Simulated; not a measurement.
Species: Th84+. Configuration: [He] 2s2 2p1 6s1 (not the ground configuration). Method: Dirac Kohn-Sham, PBEsol, spin-unpolarised, spherical densities, point nucleus; open shells fill j = l - 1/2 first; computed with a radial shooting solver on a logarithmic mesh with Libxc functionals.

Unscreened Slater integrals over Kohn-Sham orbitals (eV). Large and small components are both included. Empty in this configuration: 2p3/2.

| integral | value |
|---|---|
| F0(6s1/2,6s1/2) | 41.721 |
| F0(6s1/2,2p1/2) | 64.268 |
| G1(6s1/2,2p1/2) | 2.1862 |
| F0(6s1/2,2s1/2) | 63.298 |
| G0(6s1/2,2s1/2) | 1.8937 |
| F0(6s1/2,1s1/2) | 69.057 |
| G0(6s1/2,1s1/2) | 2.3027 |
| F0(6s1/2,2p3/2) | 63.314 |
| G1(6s1/2,2p3/2) | 2.0121 |
| F0(2p1/2,2p1/2) | 547.31 |
| F0(2p1/2,2s1/2) | 478.29 |
| G1(2p1/2,2s1/2) | 234.72 |
| F0(2p1/2,1s1/2) | 766.75 |
| G1(2p1/2,1s1/2) | 124.81 |
| F0(2p1/2,2p3/2) | 490.82 |
| G2(2p1/2,2p3/2) | 203.88 |
| F0(2s1/2,2s1/2) | 437.93 |
| F0(2s1/2,1s1/2) | 642.84 |
| G0(2s1/2,1s1/2) | 86.014 |
| F0(2s1/2,2p3/2) | 440.40 |
| G1(2s1/2,2p3/2) | 247.94 |
| F0(1s1/2,1s1/2) | 1858.4 |
| F0(1s1/2,2p3/2) | 613.67 |
| G1(1s1/2,2p3/2) | 102.60 |
| F0(2p3/2,2p3/2) | 451.46 |
| F2(2p3/2,2p3/2) | 215.41 |

The run behind this took 0.06 s on one thread (processor not recorded).
